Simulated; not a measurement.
`BN([SiH2][SiH3])c1ccccc1` + `N=O` → `O=Nc1ccccc1` + `BN[SiH2][SiH3]`  (substitution at a C–N bond)

Gas-phase electronic energies from the program, PBE0-D4/def2-TZVP geometries. CBS: MP2 limit from def2 TZ/QZ plus the TZ coupled-cluster correction, frozen cores. This one scheme is used for every species. DFT in def2-TZVPP. B3LYP here is the variant with VWN-RPA as its local correlation; programs differ in this. HSE06 is defined as in plane-wave codes. Each species was taken in one conformer, which may not be the lowest.

`BN([SiH2][SiH3])c1ccccc1`:

```xyz
22

B    -1.720   -1.638   -1.393
N    -0.705   -0.719   -1.085
Si   -0.147    0.472   -2.268
Si    0.066    2.564   -1.230
C    -0.102   -0.665    0.201
C     1.282   -0.590    0.325
C     1.870   -0.511    1.577
C     1.085   -0.509    2.719
C    -0.295   -0.583    2.598
C    -0.888   -0.653    1.349
H    -2.209   -1.611   -2.484
H    -2.069   -2.430   -0.567
H     1.163    0.067   -2.854
H    -1.147    0.503   -3.362
H    -1.116    2.818   -0.363
H     0.122    3.616   -2.282
H     1.301    2.652   -0.409
H     1.902   -0.614   -0.565
H     2.949   -0.457    1.658
H     1.545   -0.446    3.698
H    -0.919   -0.575    3.485
H    -1.966   -0.692    1.251
```

`N=O`:

Cartesian coordinates in Å:
```
N -0.053 0.039 0.433
O 0.110 -0.933 -0.234
H -0.057 0.894 -0.199
```

`O=Nc1ccccc1`:

Z-matrix (Å, degrees):
```
C
N 1 1.434
C 1 1.392 2 123.5
C 1 1.388 2 115.2 3 -180.0
O 2 1.202 1 115.3 3 0.0
C 3 1.380 1 118.9 2 -180.0
H 3 1.083 1 119.0 2 0.0
C 4 1.385 1 119.5 2 180.0
H 4 1.084 1 118.5 2 -0.0
C 6 1.394 3 120.1 1 -0.0
H 6 1.084 3 120.1 1 180.0
H 8 1.083 4 120.3 1 180.0
H 10 1.084 6 119.6 3 -180.0
```

`BN[SiH2][SiH3]`:

Cartesian coordinates in Å:
```
B 0.850 -2.067 0.764
N 0.351 -1.231 -0.240
Si -0.914 -0.032 -0.075
Si -0.071 2.130 -0.409
H 0.375 -2.003 1.862
H 1.739 -2.829 0.511
H 0.781 -1.310 -1.152
H -1.983 -0.291 -1.082
H -1.481 -0.179 1.288
H 0.935 2.466 0.635
H 0.588 2.216 -1.742
H -1.171 3.131 -0.361
```

| level | ΔE (kJ/mol) | difference from CCSD(T)/CBS |
| --- | --- | --- |
| PBE-D4 | -57.9 | -13.8 |
| revPBE-D4 | -47.5 | -3.4 |
| BLYP-D4 | -54.6 | -10.5 |
| r2SCAN-D4 | -64.4 | -20.3 |
| B97M-V | -63.7 | -19.6 |
| PBE0-D4 | -51.5 | -7.4 |
| B3LYP-D4 | -52.2 | -8.1 |
| r2SCANh-D4 | -61.2 | -17.1 |
| HSE06-D4 | -52.5 | -8.4 |
| BHLYP-D4 | -48.6 | -4.5 |
| CAM-B3LYP-D4 | -53.0 | -8.9 |
| ωB97X-V | -48.9 | -4.8 |
| ωB97M-V | -46.9 | -2.8 |
| B2PLYP | -62.5 | -18.4 |
| PBE-QIDH | -51.5 | -7.4 |
| PBE | -73.3 | -29.2 |
| revPBE | -78.1 | -34.0 |
| BLYP | -83.7 | -39.6 |
| r2SCAN | -70.1 | -26.0 |
| PBE0 | -65.8 | -21.7 |
| B3LYP | -75.9 | -31.8 |
| r2SCANh | -67.3 | -23.2 |
| r2SCAN0 | -63.7 | -19.6 |
| CAM-B3LYP | -68.4 | -24.3 |
| LC-ωPBE | -56.2 | -12.1 |
| RPA@PBE/def2-TZVPP | -32.1 | 12.0 |
| HF/def2-SVP | -58.7 | -14.6 |
| MP2/def2-SVP | -33.8 | 10.3 |
| CCSD/def2-SVP | -34.6 | 9.5 |
| CCSD(T)/def2-SVP | -33.8 | 10.3 |
| HF/def2-TZVPP | -66.3 | -22.2 |
| MP2/def2-TZVPP | -39.2 | 4.9 |
| SCS-MP2/def2-TZVPP | -41.6 | 2.5 |
| CCSD/def2-TZVPP | -42.2 | 1.9 |
| CCSD(T)/def2-TZVPP | -41.3 | 2.8 |
| MP2/def2-QZVPP | -40.9 | 3.2 |
| SCS-MP2/def2-QZVPP | -43.5 | 0.6 |
| HF/CBS(def2) | -66.7 | -22.6 |
| MP2/CBS(def2) | -42.0 | 2.1 |
| CCSD/CBS(def2) | -45.1 | -1.0 |
| CCSD(T)/CBS | -44.1 | 0 |

Largest T1 diagnostic among the species: 0.015.

From BLYP to BHLYP (50 % exact exchange), in def2-TZVPP and without D4, ΔE moves by +14.9 kJ/mol. The D4 term adds +23.7 kJ/mol with B3LYP and +14.4 kJ/mol with PBE0; it sums over pairs of atoms, weighted by their polarisabilities, and B3LYP, whose exchange is more repulsive, gets the larger term.

CCSD(T)/CBS has its own doubt, a few kJ/mol and more with outer-core shells, so smaller differences from it don't rank the levels.

Wall times of runs on species here (3 to 22 atoms): revPBE-D4/def2-TZVPP single point (4 runs), 0.3 to 6.5 s each on 2 to 4 threads, plus one NVIDIA H100 GPU for 2 of the runs; BHLYP-D4/def2-TZVPP single point (4 runs), 0.35 to 8 s each on 2 to 4 threads, plus one NVIDIA H100 GPU for 2 of the runs; r2SCAN-D4/def2-TZVPP single point (4 runs), 0.66 to 6.5 s each on 2 to 4 threads, plus one NVIDIA H100 GPU for 2 of the runs; r2SCANh-D4/def2-TZVPP single point (4 runs), 0.55 to 7.5 s each on 2 to 4 threads, plus one NVIDIA H100 GPU for 2 of the runs; wB97M-V/def2-TZVPP single point (4 runs), 1.3 to 11 s each on 2 to 4 threads, plus one NVIDIA H100 GPU for 2 of the runs; PBE0-D4/def2-TZVP vibrational analysis (3 runs), 4.3 s to 2.9 min each on 2 to 4 threads, plus one NVIDIA H100 GPU for one of the runs. They ran on AMD EPYC 7R13 or Arm Neoverse V2. The hosts and some GPUs were shared, and the program was a development build.
